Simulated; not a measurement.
Relaxation of [H6NSi2]+ (intended: bonds 1 H–N, 5 H–Si, 2 N–Si; positions of Si1 and N2 exchanged; pre-relaxed with B3LYP (VWN5)/def2-TZVP). Method: frozen-core MP2/def2-TZVP, restricted as run.

Input:
```yaml
crystal:
  periodic: [false, false, false]
  atoms:
    - { symbol: Si, position_ang: [0.577201, 0.362595, 0.492412] }
    - { symbol: N, position_ang: [1.786352, -0.261905, -0.450924] }
    - { symbol: Si, position_ang: [-1.715092, -0.03626, 0.022665] }
    - { symbol: H, position_ang: [1.630978, -0.839709, -1.268232] }
    - { symbol: H, position_ang: [2.77272, -0.10734, -0.273439] }
    - { symbol: H, position_ang: [1.140004, 1.156075, 1.599577] }
    - { symbol: H, position_ang: [-2.210271, -0.702054, 1.241681] }
    - { symbol: H, position_ang: [-1.712865, -0.886227, -1.180895] }
    - { symbol: H, position_ang: [-2.269028, 1.314826, -0.182945] }
basis:
  gaussian: { orbitals: def2-TZVP }
correlation:
  method: mp2
scf:
  omitted_lower_state_checks: [cluster_reference, increment]
total_charge: 1
magnetization:
  spin_polarized: false
relax:
  f_tol: 0.004
  max_steps: 150
  escape_saddle: false
```

Output:

```
[...]
these checks for a lower state are left out or cut short: cluster_reference, increment
integrals: 0.12 GiB planned
1039 factors; integrals over basis functions are off by at most 3.1e-4 eV
mean field: 0.47 GiB planned
mean field evaluation 1: about -17290.6569 eV, gradient 5.0e1 eV
mean field evaluation 2: about -17290.8498 eV, gradient 5.0e1 eV
mean field evaluation 4: about -17296.0820 eV, gradient 3.5e0 eV
mean field evaluation 8: about -17296.1611 eV, gradient 1.5e-1 eV
mean field -17296.16121903 eV, -635.6222010403 hartree, gradient 3.6e-6 eV, S^2 0.000000; 0 other end points of the search recorded, 0 dependent functions left out
11 core orbitals not correlated
reference -17296.16121903 eV, -635.6222010403 hartree; 9, 9 occupied and 121, 121 virtual orbitals, 1039 factors
densities: 0.49 GiB planned
second order -11.39165857 eV of doubles, -0.00000000 eV of singles
the calculation of the forces begins
mean field evaluation 16: about -17296.1612 eV, gradient 3.6e-6 eV
relax step   1: F+E_penalty+E_count = -17307.55287761 eV  Δ(F+E_penalty+E_count) = +0.000e0 eV  max|allowed force component| = 7.508e-2 eV/Å  Δτ_max = 0.0000 Å  (53 SCF iters, accepted)
these checks for a lower state are left out or cut short: starts, cluster_reference, orbital_swaps, neighbouring_geometries, increment
integrals: 0.12 GiB planned
1039 factors; integrals over basis functions are off by at most 3.1e-4 eV
mean field: 0.47 GiB planned
mean field -17296.16120960 eV, -635.6222006936 hartree, gradient 1.3e-6 eV, S^2 0.000000; 0 other end points of the search recorded, 0 dependent functions left out
11 core orbitals not correlated
reference -17296.16120960 eV, -635.6222006936 hartree; 9, 9 occupied and 121, 121 virtual orbitals, 1039 factors
densities: 0.49 GiB planned
second order -11.39278780 eV of doubles, -0.00000000 eV of singles
the calculation of the forces begins
relax step   2: F+E_penalty+E_count = -17307.55399740 eV  Δ(F+E_penalty+E_count) = -1.120e-3 eV  max|allowed force component| = 2.641e-2 eV/Å  Δτ_max = 0.0160 Å  (57 SCF iters, accepted)
these checks for a lower state are left out or cut short: starts, cluster_reference, orbital_swaps, neighbouring_geometries, increment
integrals: 0.12 GiB planned
1039 factors; integrals over basis functions are off by at most 3.1e-4 eV
mean field: 0.47 GiB planned
mean field evaluation 32: about -17296.1554 eV, gradient 1.5e0 eV
mean field -17296.16197092 eV, -635.6222286718 hartree, gradient 1.3e-6 eV, S^2 0.000000; 0 other end points of the search recorded, 0 dependent functions left out
11 core orbitals not correlated
reference -17296.16197092 eV, -635.6222286718 hartree; 9, 9 occupied and 121, 121 virtual orbitals, 1039 factors
densities: 0.49 GiB planned
second order -11.39218180 eV of doubles, -0.00000000 eV of singles
the calculation of the forces begins
relax step   3: F+E_penalty+E_count = -17307.55415272 eV  Δ(F+E_penalty+E_count) = -1.553e-4 eV  max|allowed force component| = 1.826e-2 eV/Å  Δτ_max = 0.0050 Å  (56 SCF iters, accepted)
these checks for a lower state are left out or cut short: starts, cluster_reference, orbital_swaps, neighbouring_geometries, increment
integrals: 0.12 GiB planned
1039 factors; integrals over basis functions are off by at most 3.1e-4 eV
mean field: 0.47 GiB planned
mean field -17296.16201841 eV, -635.6222304168 hartree, gradient 1.3e-6 eV, S^2 0.000000; 0 other end points of the search recorded, 0 dependent functions left out
11 core orbitals not correlated
reference -17296.16201841 eV, -635.6222304168 hartree; 9, 9 occupied and 121, 121 virtual orbitals, 1039 factors
densities: 0.49 GiB planned
second order -11.39215886 eV of doubles, -0.00000000 eV of singles
the calculation of the forces begins
relax step   4: F+E_penalty+E_count = -17307.55417727 eV  Δ(F+E_penalty+E_count) = -2.455e-5 eV  max|allowed force component| = 1.414e-2 eV/Å  Δτ_max = 0.0031 Å  (55 SCF iters, accepted)
these checks for a lower state are left out or cut short: starts, cluster_reference, orbital_swaps, neighbouring_geometries, increment
integrals: 0.12 GiB planned
1039 factors; integrals over basis functions are off by at most 3.1e-4 eV
mean field: 0.47 GiB planned
mean field evaluation 64: about -17296.1619 eV, gradient 1.6e-5 eV
mean field -17296.16186804 eV, -635.6222248909 hartree, gradient 1.3e-6 eV, S^2 0.000000; 0 other end points of the search recorded, 0 dependent functions left out
11 core orbitals not correlated
reference -17296.16186804 eV, -635.6222248909 hartree; 9, 9 occupied and 121, 121 virtual orbitals, 1039 factors
densities: 0.49 GiB planned
second order -11.39232528 eV of doubles, -0.00000000 eV of singles
the calculation of the forces begins
relax step   5: F+E_penalty+E_count = -17307.55419332 eV  Δ(F+E_penalty+E_count) = -1.605e-5 eV  max|allowed force component| = 7.466e-3 eV/Å  Δτ_max = 0.0050 Å  (57 SCF iters, accepted)
these checks for a lower state are left out or cut short: starts, cluster_reference, orbital_swaps, neighbouring_geometries, increment
integrals: 0.12 GiB planned
1039 factors; integrals over basis functions are off by at most 3.1e-4 eV
mean field: 0.47 GiB planned
mean field -17296.16187527 eV, -635.6222251567 hartree, gradient 1.3e-6 eV, S^2 0.000000; 0 other end points of the search recorded, 0 dependent functions left out
11 core orbitals not correlated
reference -17296.16187527 eV, -635.6222251567 hartree; 9, 9 occupied and 121, 121 virtual orbitals, 1039 factors
densities: 0.49 GiB planned
second order -11.39232046 eV of doubles, -0.00000000 eV of singles
the calculation of the forces begins
relax step   6: F+E_penalty+E_count = -17307.55419574 eV  Δ(F+E_penalty+E_count) = -2.413e-6 eV  max|allowed force component| = 3.505e-3 eV/Å  Δτ_max = 0.0009 Å  (56 SCF iters, accepted)
these checks for a lower state are left out or cut short: cluster_reference, increment
integrals: 0.12 GiB planned
1039 factors; integrals over basis functions are off by at most 3.1e-4 eV
mean field: 0.47 GiB planned
mean field evaluation 96: about -17296.0827 eV, gradient 3.5e0 eV
mean field -17296.16187527 eV, -635.6222251567 hartree, gradient 1.3e-6 eV, S^2 0.000000; 1 other end points of the search recorded, 0 dependent functions left out
11 core orbitals not correlated
reference -17296.16187527 eV, -635.6222251567 hartree; 9, 9 occupied and 121, 121 virtual orbitals, 1039 factors
densities: 0.49 GiB planned
second order -11.39232046 eV of doubles, -0.00000000 eV of singles
the calculation of the forces begins
Total energy: -17307.55419574 eV, -636.0408852118 hartree
Atom 0 at     0.577658     0.367002     0.498605 Å, force    -0.003505     0.001615     0.001455 eV/Å
Atom 1 at     1.777626    -0.262682    -0.451083 Å, force     0.002710     0.001706     0.001125 eV/Å
Atom 2 at    -1.710502    -0.034778     0.024370 Å, force    -0.000229    -0.000559     0.000073 eV/Å
Atom 3 at     1.609148    -0.840536    -1.267187 Å, force     0.000378    -0.000266    -0.000480 eV/Å
Atom 4 at     2.766321    -0.110328    -0.277907 Å, force     0.000470    -0.002341    -0.001977 eV/Å
Atom 5 at     1.139879     1.157553     1.600948 Å, force    -0.000361    -0.000174    -0.000476 eV/Å
Atom 6 at    -2.206933    -0.704667     1.235662 Å, force    -0.000071     0.000173    -0.000621 eV/Å
Atom 7 at    -1.687036    -0.881845    -1.176841 Å, force     0.000041     0.000330     0.000584 eV/Å
Atom 8 at    -2.266161     1.310281    -0.186665 Å, force     0.000567    -0.000484     0.000319 eV/Å
Dipole moment:     0.430070    -0.004975    -0.025844 e Å
Checks for a lower state left out: cluster_reference, increment
```

Vibrations at the relaxed geometry, end of the output:

```
Atom 1 at     1.777626    -0.262682    -0.451083 Å, force     0.002710     0.001707     0.001127 eV/Å
Atom 2 at    -1.710502    -0.034778     0.024370 Å, force    -0.000228    -0.000560     0.000071 eV/Å
Atom 3 at     1.609148    -0.840536    -1.267187 Å, force     0.000378    -0.000267    -0.000481 eV/Å
Atom 4 at     2.766321    -0.110328    -0.277907 Å, force     0.000471    -0.002341    -0.001978 eV/Å
Atom 5 at     1.139879     1.157553     1.600948 Å, force    -0.000361    -0.000174    -0.000476 eV/Å
Atom 6 at    -2.206933    -0.704667     1.235662 Å, force    -0.000071     0.000173    -0.000621 eV/Å
Atom 7 at    -1.687036    -0.881845    -1.176841 Å, force     0.000041     0.000331     0.000585 eV/Å
Atom 8 at    -2.266161     1.310281    -0.186665 Å, force     0.000567    -0.000484     0.000319 eV/Å
Dipole moment:     0.430070    -0.004975    -0.025844 e Å
Vibrations: 69.28 154.23 322.92 391.94 528.09 559.38 663.89 712.97 718.31 858.37 931.81 948.31 949.16 1016.27 1589.33 2318.54 2350.86 2352.77 2357.02 3521.95 3624.80 cm⁻¹, zero-point energy 1.670079 eV
Checks for a lower state left out: cluster_reference, increment
```

Outcome: it keeps the bonding that the shown geometry already has, which is not the intended one, SMILES [NH2+]=[SiH][SiH3]; minimum. Another start of this set ends 26.87 kJ/mol lower at this level (the intended structure, bonds 1 H–N, 5 H–Si, 2 N–Si; Cs). Bonds are judged by distance (1.2 times the sum of covalent radii, 1.32 for bridging hydrogen, 1.5 where pieces are held stiffly; atoms across a flat four-ring of two O, N, S or halogen bridges, and doubly bridged s-block atoms, are not joined).
